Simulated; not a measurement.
Reaction (formal exchange of groups at the Sc–O bond): `[SiH3][O][Sc]([Cl])[O][SiH3]` + CH₄ → `[CH3][Sc]([Cl])[O][SiH3]` + silanol

Isolated molecules relaxed with PBE0-D4/def2-TZVP; ΔE leaves out vibrations. CCSD(T)/CBS adds triple-zeta CCSD(T) − MP2 to the extrapolated MP2 energy (def2 sets, frozen cores). This one scheme is used for every species. Functionals use def2-TZVPP. For Sc outer-core shells are correlated without core-valence functions, which leaves a few kJ/mol of doubt a bond. Scalar relativity is left out up to krypton. One conformer a species, not always the lowest.

Problem. Is it downhill or uphill in electronic energy at CCSD(T)/CBS, and by how much? (Best estimate.)

Solution. Computed: Uphill: ΔE = +54.1 kcal/mol.

Problem. What do these levels give: BLYP-D4, r2SCAN0-D4, PBE0, LC-ωPBE, CCSD(T)/def2-SVP, MP2/def2-TZVPP? (Estimate.)

Solution. Computed: BLYP-D4 55.4, r2SCAN0-D4 54.0, PBE0 52.4, LC-ωPBE 53.3, CCSD(T)/def2-SVP 62.2, MP2/def2-TZVPP 55.7 kcal/mol.

Largest T1 diagnostic among the species: 0.014.

Leaving LDA and LC-ωPBE aside and taking each functional with its dispersion term where it has one, the values, not all of them listed here, spread over 3.3 kcal/mol, from HSE06-D4 to BHLYP-D4. At CCSD(T), def2-SVP lies +8.1 kcal/mol from the extrapolated value and def2-TZVPP +0.8 kcal/mol.

Wall times of runs on species here (5 to 12 atoms): CCSD(T)/def2-SVP single point (4 runs), 0.2 to 17 s each on 2 threads, plus one NVIDIA H100 GPU for 2 of the runs; PBE0-D4/def2-TZVP vibrational analysis (4 runs), 1.7 s to 4.3 min each on 2 threads, plus one NVIDIA H100 GPU for 2 of the runs. The processor was AMD EPYC 7R13 (where recorded). Some hosts and some GPUs were shared, and the program was a development build.
